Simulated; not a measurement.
Program: an electronic-structure code. Geometries: PBE0-D4/def2-TZVP. ΔE: electronic, gas phase. CCSD(T)/CBS adds triple-zeta CCSD(T) − MP2 to the extrapolated MP2 energy (def2 sets, frozen cores). This one scheme is used for every species, atoms too. DFT in def2-TZVPP. Open shells (•) are unrestricted, without spin–orbit coupling. Elements past krypton have def2 core potentials. Bonds to Sn are less sure, by a few kJ/mol each and by 10 to 20 or more in all where they break to atoms, as the def2 sets lack core-valence functions. Each species was taken in one conformer, which may not be the lowest.

`C=[CH][SnH2][Cl]` → H• + `C=[CH][SnH][Cl]`•  (homolysis of the H–Sn bond)

| level | ΔE (kJ/mol) | difference from CCSD(T)/CBS |
| --- | --- | --- |
| LDA (SPW92) | 336.0 | 4.5 |
| PBE-D4 | 298.8 | -32.7 |
| r2SCANh-D4 | 307.2 | -24.3 |
| PBE | 298.6 | -32.9 |
| BLYP | 299.5 | -32.0 |
| r2SCAN | 305.4 | -26.1 |
| PBE0 | 307.0 | -24.5 |
| r2SCANh | 307.0 | -24.5 |
| CAM-B3LYP | 320.6 | -10.9 |
| HF/def2-SVP | 246.7 | -84.8 |
| MP2/def2-TZVPP | 321.6 | -9.9 |
| SCS-MP2/def2-TZVPP | 333.1 | 1.6 |
| HF/def2-QZVPP | 248.9 | -82.6 |
| MP2/def2-QZVPP | 325.1 | -6.4 |
| HF/CBS(def2) | 248.9 | -82.6 |
| MP2/CBS(def2) | 327.6 | -3.9 |
| CCSD(T)/CBS | 331.5 | 0 |

Largest T1 diagnostic among the species: 0.019.

Leaving LDA and LC-ωPBE aside and taking each functional with its dispersion term where it has one, the values, not all of them listed here, spread over 33.3 kJ/mol, from revPBE-D4 to ωB97X-V. LDA lies +37.5 kJ/mol from PBE without D4, its usual overbinding. From r2SCAN to r2SCAN0 (25 % exact exchange), in def2-TZVPP and without D4, ΔE moves by +4.0 kJ/mol.

CCSD(T)/CBS has its own doubt, a few kJ/mol and more with outer-core shells, so smaller differences from it don't rank the levels.

Wall times of runs on species here (8 to 9 atoms): revPBE-D4/def2-TZVPP single point (2 runs), 1.1 to 2.7 s each; LC-wPBE/def2-TZVPP single point (2 runs), 1.6 to 3.8 s each; r2SCANh-D4/def2-TZVPP single point (2 runs), 2.6 to 7.5 s each; wB97X-V/def2-TZVPP single point (2 runs), 4.1 to 11 s each; PBE0-D4/def2-TZVP relaxation (2 runs), 30 to 43 s each; CCSD(T)/def2-TZVPP single point (2 runs), 63 s to 5.4 min each. They ran on 4 threads of Arm Neoverse V2 or Intel Xeon Platinum 8488C. The hosts were shared with other jobs. The program was a development build.
